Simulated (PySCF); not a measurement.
This PySCF input asks for the NMR shieldings of SMILES CSC[Si@@H]1C[Se][C@@H]1C, C5H12SSeSi; the geometry comes from GFN2-xTB.

```python
import basis_set_exchange as bse
import numpy as np
from pyscf import gto, dft
from pyscf.prop import nmr

atoms = """
C     3.275137    1.245524    0.402408
S     1.773363    0.522374    1.128755
C     1.113703   -0.301959   -0.351176
Si   -0.478106   -1.216642    0.139280
C    -1.390723   -2.037853   -1.327725
Se   -3.101251   -1.133511   -0.896046
C    -2.005096   -0.085714    0.427698
C    -1.877286    1.381295    0.067000
H     3.000052    1.942840   -0.384278
H     3.791744    1.769061    1.199819
H     3.903264    0.451117    0.008372
H     0.945839    0.458941   -1.111586
H     1.869972   -0.997599   -0.709083
H    -0.247051   -2.153856    1.243608
H    -1.072269   -1.771487   -2.332519
H    -1.510066   -3.114824   -1.264549
H    -2.469972   -0.195953    1.407679
H    -1.497050    1.500737   -0.946117
H    -2.842191    1.882879    0.128301
H    -1.187160    1.865308    0.757426
"""
names = dict.fromkeys(["C", "S", "Si", "Se", "H"], "pcSseg-1")
basis = {el: gto.basis.parse(bse.get_basis(n, elements=[el], fmt="nwchem")) for el, n in names.items()}
mol = gto.M(atom=atoms, basis=basis, charge=0, verbose=0)
mf = dft.RKS(mol, xc="PBE0")
mf.grids.level = 2
mf.grids.alignment = dft.numint.BLKSIZE   # the property module wants whole blocks of grid points
mf.conv_tol = 1e-9
mf.kernel()

calc = nmr.RKS(mf)   # GIAO
C = mf.mo_coeff
Co = C[:, mf.mo_occ > 0]
resp = mf.gen_response(singlet=True, hermi=2)
def vind(x):   # induced exchange potential for any number of trial vectors
    d = np.einsum("pi,xij,qj->xpq", C, 2 * x.reshape(-1, C.shape[1], Co.shape[1]), Co, optimize=True)
    return np.einsum("xpq,pi,qj->xij", resp(d - d.transpose(0, 2, 1)), C, Co, optimize=True).ravel()
mo1, _ = nmr.rhf.solve_mo1(calc, with_cphf=vind)
sigma = calc.kernel(mo1)
for i, s in enumerate(sigma):   # ppm
    print("%2d %-2s %9.2f" % (i, mol.atom_pure_symbol(i), np.trace(s) / 3))
```

Question: What does it print?

Answer: 
```
 0 C     160.29
 1 S     583.72
 2 C     162.96
 3 Si    346.06
 4 C     177.09
 5 Se   1457.64
 6 C     153.93
 7 C     164.39
 8 H      29.51
 9 H      29.66
10 H      29.59
11 H      29.26
12 H      30.06
13 H      26.22
14 H      29.24
15 H      29.56
16 H      28.59
17 H      29.92
18 H      30.08
19 H      29.80
```

These numbers come from an equivalent density-fitted implementation of the same equations, which agrees with the script to about 0.01 ppm for H and up to a few tenths of a ppm for heavy atoms, so last digits may differ.

Relativistic effects, spin–orbit coupling among them, are left out; they matter for Se and for the light atoms bonded to it.

Size and cost of the density-fitted run: 234 basis functions, 100 s wall time on 1 thread of an Arm Neoverse N1, shared host; peak memory 1 GiB.
